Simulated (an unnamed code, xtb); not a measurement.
One start relaxed at several levels (xtb for GFN2-xTB, else the unnamed code in def2-TZVP; the unnamed code runs restricted): Cu2F2, start arrangement: two intended bridges, planar ring.

```xyz
4

Cu    -0.4380    -0.9285    -0.9774
Cu     0.4380     0.9285     0.9774
F     -0.0775     1.0805    -0.9918
F      0.0775    -1.0805     0.9918
```
Charge 0, spin multiplicity 1.

Bonds are judged by distance (1.2 times the sum of covalent radii, 1.32 for bridging hydrogen, 1.5 where pieces are held stiffly; atoms across a flat four-ring of two O, N, S or halogen bridges, and doubly bridged s-block atoms, are not joined).

```
level                first stationary point  lowering from it (kcal/mol)                                                                           final structure  point group  Cu–F bonds (Å)  lowest mode (cm⁻¹)  rough cost (core-s, shared machine)
-------------------  ----------------------  ---------------------------  ----------------------------------------------------------------------------------------  -----------  --------------  ------------------  -----------------------------------
GFN2-xTB                            minimum                          0.0  network as at the start; planar, 4 bonds (2 Cu with 2 neighbours, 2 F with 2 neighbours)          D2h           1.974                  83                                    -
B3LYP (VWN5)-D3(BJ)                 minimum                          0.0  network as at the start; planar, 4 bonds (2 Cu with 2 neighbours, 2 F with 2 neighbours)          D2h           1.988                 116                                   90
```

GFN2-xTB: Another start of this set ends 3.37 kcal/mol lower at this level (planar, 4 bonds (1 Cu with 2 neighbours, 1 Cu with 3 neighbours, 1 F with 1 neighbour, 1 F with 2 neighbours); Cs).
